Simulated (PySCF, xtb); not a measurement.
C3H4BrF, SMILES BrC1(CC1)F.

Harmonic wavenumbers (cm⁻¹) from GFN2-xTB (xtb 6.7.1) at its own minimum, in rising order: 244, 265, 292, 432, 477, 783, 834, 910, 991, 1008, 1073, 1079, 1131, 1148, 1344, 1408, 1458, 3094, 3095, 3105, 3119.

Problem. What does PBE-D3(BJ)/def2-SVP in PySCF give at its own minimum? (The exact figures need the calculation; the answer reports its results.)

Solution. 254, 274, 308, 451, 486, 731, 810, 844, 952, 982, 1001, 1034, 1124, 1162, 1292, 1359, 1429, 3072, 3072, 3171, 3178. Paired by order, the mean absolute difference is 34 cm⁻¹ and the zero-point energies are 39.0 and 38.6 kcal/mol.
